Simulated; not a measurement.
The gradient vanishes at this geometry of [SbH3F]−.

```xyz
5

Sb    -0.0307    -0.0532    -0.5089
H     -0.0757    -0.1312     1.2179
H      1.6847     0.5109    -0.2848
H     -0.3999     1.7144    -0.2849
F     -1.1784    -2.0410    -0.1394
```
Charge -1, spin multiplicity 1.

Problem. Minimum or saddle, according to PBE/def2-TZVPD with def2 ECPs, restricted?

Solution. First-order saddle, 254i cm⁻¹. Vibrational wavenumbers (cm⁻¹): 254i, 242, 395, 685, 825, 846, 1524, 1531, 1835. The lowest imaginary mode moves mainly H3, H4. Stepping along it and relaxing lowers the energy by 30.72 kJ/mol: the bonds are kept, in a shape that is four-coordinate with largest angles of 162° and 96°, trans F/H (that point against this one: F–Sb 2.23 against 2.32 Å; H–Sb 1.73/1.87 against 1.73/1.82 Å; F–Sb–H angles differing by up to 52°), and the point group is then Cs (minimum).
